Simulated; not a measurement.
Geometry (Å), basis def2-TZVPD:
```xyz
11

C      1.69085    -0.46144    -0.53550
C      0.84941     0.22497     0.23838
C     -0.46664     0.63470    -0.25274
O     -1.55451    -0.26661     0.53498
H      1.43006    -0.75903    -1.54499
H      2.68197    -0.72520    -0.19068
H      1.13147     0.54232     1.23511
H     -0.65591     0.42427    -1.30100
H     -0.80136     1.62178     0.05099
H     -1.31390    -1.21243     0.52772
H     -2.47797    -0.14826     0.24217
```

Output of a run of the program:

```
WARN dft: RAYON_NUM_THREADS=4 ignored (pool sized by the plan → 4); use --threads N
Functional definition: B97M-V
integrals: 0.11 GiB planned
1063 factors; their error is unknown
mean field: 1.10 GiB planned
mean field evaluation 1: about -5250.3264 eV, gradient 8.3e1 eV
mean field evaluation 2: about -5234.7769 eV, gradient 1.2e2 eV
mean field evaluation 4: about -5264.5681 eV, gradient 1.2e1 eV
mean field evaluation 8: about -5264.9394 eV, gradient 2.6e-1 eV
mean field evaluation 16: about -5264.8874 eV, gradient 5.9e-4 eV
mean field -5264.88743346 eV, -193.4810445108 hartree, gradient 6.4e-5 eV, S^2 0.000000; 0 other end points of the search recorded, 0 dependent functions left out
the calculation of the forces begins
reference -5264.88749395 eV, -193.4810467337 hartree; 16, 16 occupied and 198, 198 virtual orbitals, 1063 factors
Total energy: -5264.88749395 eV, -193.4810467337 hartree
Atom 0 at     1.690853    -0.461443    -0.535496 Å, force     0.001589     0.004717     0.016279 eV/Å
Atom 1 at     0.849408     0.224969     0.238376 Å, force    -0.139219     0.007459    -0.039609 eV/Å
Atom 2 at    -0.466636     0.634705    -0.252737 Å, force     0.146883    -0.008141    -0.026253 eV/Å
Atom 3 at    -1.554515    -0.266605     0.534976 Å, force    -0.017107    -0.026715     0.061138 eV/Å
Atom 4 at     1.430062    -0.759029    -1.544987 Å, force     0.025350     0.047655     0.140853 eV/Å
Atom 5 at     2.681971    -0.725198    -0.190682 Å, force    -0.158237     0.047592    -0.061077 eV/Å
Atom 6 at     1.131471     0.542321     1.235110 Å, force    -0.048386    -0.044794    -0.133592 eV/Å
Atom 7 at    -0.655911     0.424267    -1.300996 Å, force     0.036635     0.025206     0.151146 eV/Å
Atom 8 at    -0.801361     1.621784     0.050993 Å, force     0.021740    -0.171914    -0.044588 eV/Å
Atom 9 at    -1.313896    -1.212432     0.527724 Å, force    -0.093198     0.201316    -0.072197 eV/Å
Atom 10 at    -2.477969    -0.148258     0.242171 Å, force     0.223948    -0.082379     0.007901 eV/Å
Dipole moment:    -0.744675    -0.214139    -0.077761 e Å
```

Q: Write an input that produces this run.

A: Several could match; the one computed here: 
Input:
```yaml
crystal:
  periodic: [false, false, false]
  atoms:
    - {symbol: C, position_ang: [1.69085264, -0.46144252, -0.53549595]}
    - {symbol: C, position_ang: [0.84940803, 0.22496867, 0.23837609]}
    - {symbol: C, position_ang: [-0.46663568, 0.63470500, -0.25273746]}
    - {symbol: O, position_ang: [-1.55451460, -0.26660527, 0.53497634]}
    - {symbol: H, position_ang: [1.43006190, -0.75902949, -1.54498677]}
    - {symbol: H, position_ang: [2.68197121, -0.72519755, -0.19068164]}
    - {symbol: H, position_ang: [1.13147052, 0.54232096, 1.23510990]}
    - {symbol: H, position_ang: [-0.65591085, 0.42426682, -1.30099558]}
    - {symbol: H, position_ang: [-0.80136117, 1.62178434, 0.05099306]}
    - {symbol: H, position_ang: [-1.31389592, -1.21243209, 0.52772379]}
    - {symbol: H, position_ang: [-2.47796867, -0.14825773, 0.24217057]}
basis:
  gaussian:
    orbitals: def2-TZVPD
hamiltonian:
  xc: {name: B97M-V}
total_charge: 1
output: {forces: true}
```
